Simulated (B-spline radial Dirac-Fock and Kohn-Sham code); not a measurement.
**Successive ionisation energies of berkelium: Dirac-Fock against NIST**

Model: Dirac-Fock ΔSCF + Breit + QED. Program: a radial B-spline solver. Each value is the difference of the configuration-average energies of two neighbouring ions in their tabulated ground configurations. Correlation energy is missing from these numbers. NIST's values refer to the lowest levels; many for high charge states are themselves semi-empirical or theoretical. Where a p, d or f shell is open in either ion the computed value averages over both j values and all terms, while the table refers to the lowest levels; that difference holds spin-orbit splitting (largest in heavy or highly charged ions), term energies where several electrons share open shells, and correlation, and it can reach 10 % or more.

| ion | configuration | computed (eV) | NIST (eV) | kind | NIST − computed (eV) |
| --- | --- | --- | --- | --- | --- |
| Bk¹⁴⁺ | [Xe] 4f14 5d10 5f2 6s2 6p1 | 236.4 | 259 ± 12 | theoretical | +22.58 |
| Bk¹⁵⁺ | [Xe] 4f14 5d10 5f2 6s2 | 266.0 | 279 ± 14 | theoretical | +13.02 |
| Bk¹⁶⁺ | [Xe] 4f14 5d10 5f1 6s2 | 291.1 | 303 ± 15 | theoretical | +11.93 |
| Bk¹⁷⁺ | [Xe] 4f14 5d10 6s2 | 339.2 | 339 ± 3 | theoretical | -0.25 |
| Bk¹⁸⁺ | [Xe] 4f14 5d10 6s1 | 360.6 | 361 ± 3 | theoretical | +0.41 |
| Bk¹⁹⁺ | [Xe] 4f14 5d10 | 503.1 | 497 ± 4 | theoretical | -6.10 |
| Bk²⁰⁺ | [Xe] 4f14 5d9 | 533.4 | 526 ± 4 | theoretical | -7.40 |
| Bk²¹⁺ | [Xe] 4f14 5d8 | 564.1 | 557 ± 4 | theoretical | -7.13 |
| Bk²²⁺ | [Xe] 4f14 5d7 | 595.3 | 590 ± 4 | theoretical | -5.28 |
| Bk²³⁺ | [Xe] 4f14 5d6 | 626.8 | 621 ± 4 | theoretical | -5.84 |
| Bk²⁴⁺ | [Xe] 4f14 5d5 | 658.8 | 652 ± 4 | theoretical | -6.82 |
| Bk²⁵⁺ | [Xe] 4f14 5d4 | 691.2 | 700 ± 4 | theoretical | +8.81 |
| Bk²⁶⁺ | [Xe] 4f14 5d3 | 724.0 | 733 ± 4 | theoretical | +9.03 |
| Bk²⁷⁺ | [Xe] 4f14 5d2 | 757.2 | 768 ± 4 | theoretical | +10.85 |

Q: Where in this range is the largest relative jump, and why?

A: From Bk¹⁸⁺ (360.6 eV) to Bk¹⁹⁺ (503.1 eV), a factor of 1.40. The configuration goes from [Xe] 4f14 5d10 6s1 to [Xe] 4f14 5d10, so the next electron comes out of a deeper subshell.
